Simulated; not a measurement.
Coherent X-ray form factor from a spherical all-electron density. Method: scalar-relativistic Kohn-Sham, PBE, spin-polarised, spherical densities, point nucleus; computed with a radial shooting solver on a logarithmic mesh with Libxc functionals.

sin(theta)/lambda (1/angstrom)  f0 (electrons)
0.05                                    99.510
0.1                                     95.896
0.15                                    91.399
0.2                                     86.587
0.25                                    81.699
0.3                                     76.928
0.4                                     68.280
0.5                                     61.104
0.6                                     55.223
0.8                                     46.205
1                                       39.597
1.25                                    33.348
1.5                                     28.330
2                                       20.623

The species is in the configuration that NIST lists as its ground one. Which atom or ion scatters so?

Answer. Neutral mendelevium, [Rn] 5f13 7s2. Extrapolating in s^2 from the first two rows gives f0(0) = 100.7, near the electron count 101; among species with that count, the fall with angle is slower the higher Z, and the table is that of Z = 101; from so few rows the species is fixed only to a neighbour or two.

The calculation behind this took 0.43 s of wall time on one thread of Arm Neoverse V2. The host was shared with other jobs.
